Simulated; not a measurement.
Gas-phase electronic energies from the program, PBE0-D4/def2-TZVP geometries. CBS: MP2 limit from def2 TZ/QZ plus the TZ coupled-cluster correction, frozen cores. This one scheme is used for every species. DFT in def2-TZVPP. One conformer a species, not always the lowest.

Consider the ligand exchange at the Si–N bond: `CN[SiH2]NC` + NH₃ → `CN[SiH2]N` + CH₃NH₂.

| level | ΔE (kJ/mol) |
| --- | --- |
| PBE0-D4 | 4.3 |
| B2PLYP | 1.6 |
| r2SCAN | 2.4 |
| CCSD/def2-TZVPP | 3.1 |
| HF/def2-QZVPP | -3.7 |
| MP2/def2-QZVPP | 5.0 |
| SCS-MP2/def2-QZVPP | 3.2 |
| MP2/CBS(def2) | 4.9 |

Problem. What does CCSD(T)/CBS give? (Best estimate.)

Solution. The program gave: +4.1 kJ/mol. The listed levels differ from it by 0.2, -2.5, -1.7, -1.0, -7.8, 0.9, -0.9, 0.8 kJ/mol.

Largest T1 diagnostic among the species: 0.010.

The D4 term adds +5.4 kJ/mol with B3LYP and +3.3 kJ/mol with PBE0; it sums over pairs of atoms, weighted by their polarisabilities, and B3LYP, whose exchange is more repulsive, gets the larger term. In def2-TZVPP, CCSD(T) changes the Hartree–Fock value by +7.9 kJ/mol (the triples alone add +1.3 kJ/mol) and MP2 changes it by +8.7 kJ/mol.

B3LYP here is the variant with VWN-RPA as its local correlation; programs differ in this.

CCSD(T)/CBS has its own doubt, a few kJ/mol and more with outer-core shells, so smaller differences from it don't rank the levels.

Wall times of runs on species here (4 to 15 atoms): PBE0-D4/def2-TZVPP single point (4 runs), 0.46 to 4.3 s each; CCSD(T)/def2-TZVPP single point (4 runs), 1.6 s to 19 min each. They ran on 2 to 4 threads of various AMD EPYC and Arm Neoverse processors (where recorded). Some hosts were shared, so the times are rough. The program was a development build.
